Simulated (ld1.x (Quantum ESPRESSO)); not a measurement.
# PBE RRKJ dataset for Ce, scalar-relativistic all-electron reference.

ld1.x (Quantum ESPRESSO) 7.5 input, shortened:

```
&input
   title='Ce', zed=58., rel=1, dft='PBE', iswitch=3,
   config='[Xe] 4f1 5d1 6s2 6p0'
 /
 &inputp
   pseudotype=2, tm=.false., rho0=0.001, lloc=-2, rcloc=3.35,
   nlcc=.false.
 /
4
5S  1  0   2.00   0.00  2.00  2.00  0.0
5P  2  1   6.00   0.00  2.85  2.85  0.0
5D  3  2   1.00   0.00  3.60  3.60  0.0
4F  4  3   1.00   0.00  1.45  1.45  0.0
 &test
   configts(1)='4f1 5s2 5p6 5d1 6s2 6p0'
 /
```

Occupied shells without a wave of their own: 6s. They enter only through the test configuration that unscreens the potential.

All-electron outer shells of the reference configuration (PBE, scalar-relativistic, ld1.x):

| shell | level (eV) | outermost node (bohr) | outermost maximum (bohr) |
| --- | --- | --- | --- |
| 4p | -211.06 | 0.33 | 0.62 |
| 4d | -110.49 | 0.31 | 0.66 |
| 5s | -40.59 | 0.75 | 1.37 |
| 5p | -23.22 | 0.81 | 1.55 |
| 4f | -5.38 | – | 0.71 |
| 6s | -3.74 | 1.82 | 3.72 |
| 5d | -3.06 | 0.92 | 2.15 |
| 6p | -1.35 | 2.16 | 4.90 |

(1) Does the generator finish with these settings?

## Answers

(1) No. ld1.x (Quantum ESPRESSO) 7.5 stopped with "run_pseudo: Errors in PS-KS equation": the pseudo-atom solver did not find the valence states with the expected number of nodes, which is the usual sign of a ghost state. Before that it printed "Warning: n=1, l=0 expected 0 nodes, found 1".

Timing: the calculation behind this lasted 0.86 s of wall time on one thread (processor not recorded).
